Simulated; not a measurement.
Consider the formal exchange of groups at the Si–Al bond: `[SiH3][AlH][SiH]1CO1` + `CCC(Cl)Cl` → `CCC([SiH3])Cl` + `[Cl][AlH][SiH]1CO1`.

Gas-phase electronic energies from the program, PBE0-D4/def2-TZVP geometries. CBS: MP2 limit from def2 TZ/QZ plus the TZ coupled-cluster correction, frozen cores. DFT in def2-TZVPP. One conformer a species, not always the lowest.

`[SiH3][AlH][SiH]1CO1`:

Z-matrix (Å, degrees):
```
Si
Al 1 2.453
H 1 1.491 2 109.3
H 1 1.490 2 113.4 3 -120.3
H 1 1.490 2 110.6 3 118.2
Si 2 2.434 1 113.7 3 -80.5
H 2 1.589 1 124.3 3 101.5
O 6 1.693 2 113.4 1 16.4
C 6 1.835 2 116.7 1 -36.8
H 6 1.489 2 125.5 1 162.1
H 9 1.089 6 119.5 2 -159.3
H 9 1.089 6 122.4 2 -3.1
```

`CCC(Cl)Cl`:

```xyz
11

C     0.877   -0.697   -0.684
C     0.388    0.516    0.083
C    -1.025    0.420    0.615
Cl   -1.199   -0.912    1.782
Cl   -2.212    0.248   -0.698
H     0.253   -0.888   -1.559
H     0.867   -1.590   -0.057
H     1.900   -0.535   -1.027
H     0.423    1.408   -0.551
H     1.034    0.709    0.945
H    -1.307    1.321    1.152
```

`CCC([SiH3])Cl`:

Cartesian coordinates in Å:
```
C -0.021 -0.498 2.017
C -0.281 0.279 0.739
C 0.315 -0.354 -0.506
Si 0.072 0.665 -2.079
Cl -0.421 -1.968 -0.831
H -0.456 0.014 2.878
H 1.051 -0.607 2.198
H -0.456 -1.497 1.962
H 0.150 1.285 0.824
H -1.357 0.415 0.591
H 1.379 -0.554 -0.353
H 0.705 2.001 -1.891
H -1.382 0.841 -2.318
H 0.703 -0.022 -3.232
```

`[Cl][AlH][SiH]1CO1`:

Cartesian coordinates in Å:
```
Cl 2.408 -0.793 -1.739
Al 0.769 0.511 -1.834
Si -0.793 0.289 0.019
C -0.199 -0.415 1.598
O -0.910 -1.263 0.667
H 0.701 1.539 -3.030
H -2.068 1.054 0.055
H 0.841 -0.699 1.745
H -0.748 -0.223 2.518
```

| level | ΔE (eV) |
| --- | --- |
| PBE-D4 | -1.93 |
| revPBE-D4 | -1.94 |

(1) What does CCSD(T)/CBS give? (Estimate.)

Largest T1 diagnostic among the species: 0.016.

Answers

(1) Computed: -2.19 eV. The listed levels differ from it by 0.26, 0.25 eV.

At CCSD(T), def2-SVP lies +0.03 eV from the extrapolated value and def2-TZVPP +0.03 eV. In def2-TZVPP, CCSD(T) changes the Hartree–Fock value by +0.22 eV (the triples alone add +0.04 eV) and MP2 changes it by +0.10 eV.

CCSD(T)/CBS has its own doubt, a few kJ/mol and more with outer-core shells, so smaller differences from it don't rank the levels.

Wall times of runs on species here (9 to 14 atoms): revPBE-D4/def2-TZVPP single point (4 runs), 2 to 2.7 s each; PBE-D4/def2-TZVPP single point (4 runs), 2.6 to 3.4 s each; PBE0-D4/def2-TZVPP single point (4 runs), 3.2 to 4.3 s each; PBE0-D4/def2-TZVP relaxation (4 runs), 20 to 80 s each; CCSD(T)/def2-TZVPP single point (4 runs), 70 s to 14 min each; PBE0-D4/def2-TZVP vibrational analysis (4 runs), 2.6 to 4 min each. They ran on 4 threads of Arm Neoverse V1 or Arm Neoverse V2 (where recorded). Some hosts were shared, and the program was a development build.
